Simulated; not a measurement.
Species: the berkelium ion Bk3+. Configuration: [Rn] 5f8.

All-electron calculation, Dirac Kohn-Sham, relativistic LDA (MacDonald-Vosko exchange, VWN5 correlation), spin-unpolarised, spherical densities, finite nucleus; open shells fill j = l - 1/2 first; Fermi nuclear charge, rms radius 5.82 fm (estimated from 0.836 A^(1/3) + 0.57 fm). Program: a radial shooting solver on a logarithmic mesh with Libxc functionals.

Energy parts (eV):
| part | energy |
|---|---|
| total | -873471.14 |
| kinetic | 1095598.80 |
| electron-nucleus | -2278548.37 |
| Hartree | 321141.91 |
| exchange-correlation | -11663.48 |

Orbitals (lengths in bohr, moments of r in powers of bohr; <r^-3> diverges for s and p1/2):
orbital	occ.	eigenvalue (eV)	<1/r>	<r^-3>	<r^2>	small-component weight
1s1/2	2	-130658.8	134.2	-	0.0002273	1.43e-01
2s1/2	2	-24949.99	34.36	-	0.003315	3.41e-02
2p1/2	2	-24141.36	34.35	-	0.002253	3.43e-02
2p3/2	4	-19228.71	24.15	42420	0.003409	2.84e-02
3s1/2	2	-6430.135	12.44	-	0.02145	1.18e-02
3p1/2	2	-6053.852	12.36	-	0.01913	1.18e-02
3p3/2	4	-4904.565	9.649	10780	0.02516	1.00e-02
3d3/2	4	-4308.005	9.561	1935	0.01872	9.95e-03
3d5/2	6	-4080.523	9.042	1444	0.02031	9.52e-03
4s1/2	2	-1708.015	5.347	-	0.09828	4.38e-03
4p1/2	2	-1534.017	5.242	-	0.09719	4.29e-03
4p3/2	4	-1225.901	4.306	2930	0.1235	3.61e-03
4d3/2	4	-948.7811	4.137	499.8	0.1209	3.40e-03
4d5/2	6	-892.8369	3.954	362.0	0.1290	3.24e-03
4f5/2	6	-525.9019	3.711	92.66	0.1187	2.90e-03
4f7/2	8	-510.6081	3.642	86.10	0.1225	2.84e-03
5s1/2	2	-409.6610	2.418	-	0.4072	1.49e-03
5p1/2	2	-338.8721	2.308	-	0.4361	1.39e-03
5p3/2	4	-260.7592	1.952	738.8	0.5550	1.14e-03
5d3/2	4	-156.5765	1.734	106.8	0.6798	9.36e-04
5d5/2	6	-144.8560	1.662	76.01	0.7295	8.80e-04
5f5/2	6	-32.5709	1.155	10.06	1.596	4.57e-04
5f7/2	2	-30.9953	1.124	9.074	1.691	4.36e-04
6s1/2	2	-81.5689	1.017	-	1.949	3.67e-04
6p1/2	2	-60.3671	0.9075	-	2.399	2.97e-04
6p3/2	4	-47.4884	0.7603	115.9	3.225	2.20e-04

The highest occupied level is 5f7/2 at -30.995 eV. The electron density at the nucleus is 9.274e+06 e/bohr^3. For comparison, the ionisation energy in NIST's Atomic Spectra Database is 36.0 eV (semi-empirical). In exact Kohn-Sham theory the highest level is minus the ionisation energy, but local and semilocal functionals leave it too shallow, through self-interaction and a potential that decays too fast; potentials with the right tail come closer. Summed over all electrons, <r^2> = 49.80 bohr^2, which gives a Langevin (diamagnetic) susceptibility term of -39.4 x 10^-6 cm^3/mol. The density falls to 0.001 e/bohr^3 at r = 3.42 bohr.

Beside tabulated values, note that spin-unpolarised runs miss the spin-polarisation part of the exchange energy of open shells.

Time and hardware: the calculation behind this took 0.18 s on one thread (processor not recorded).
